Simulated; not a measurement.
The same ligand exchange along the group F, Cl, Br, I.

Calculated with an electronic-structure code (gas phase, PBE0-D4/def2-TZVP geometries, no zero-point term in ΔE). CCSD(T)/CBS is the MP2 limit (def2-TZVPP, def2-QZVPP) plus CCSD(T) − MP2 in def2-TZVPP, frozen cores. This one scheme is used for every species. Functionals use def2-TZVPP. Elements past krypton have def2 core potentials. For Br, Ge, I outer-core shells are correlated without core-valence functions, which leaves a few kJ/mol of doubt a bond. Scalar relativity is left out up to krypton. One conformer a species, not always the lowest.

```
                                                      reaction  PBE0-D4 (kJ/mol)  r2SCAN-D4 (kJ/mol)
 `[CH3][GeH2][F]` + `C[SiH2]O` → `C[SiH2][O][GeH2][CH3]` + H–F                19                  25
`[CH3][GeH2][Cl]` + `C[SiH2]O` → `C[SiH2][O][GeH2][CH3]` + HCl                40                  38
`[CH3][GeH2][Br]` + `C[SiH2]O` → `C[SiH2][O][GeH2][CH3]` + HBr                50                  46
  `[CH3][GeH2][I]` + `C[SiH2]O` → `C[SiH2][O][GeH2][CH3]` + HI                53                  47
```

Problem. Give the CCSD(T)/CBS values in the same order. (Best estimate.)

Solution. The calculation gave: 13, 32, 42, 47 kJ/mol.

Largest T1 diagnostic: 0.011, for `[CH3][GeH2][F]`.

Wall-clock times of runs on species here: PBE0-D4/def2-TZVP vibrational analysis (9 runs), 1.2 s to 2.1 min each. They ran on 2 to 4 threads of various AMD EPYC, Arm Neoverse and Intel Xeon processors (where recorded). Some shared hosts; development build.
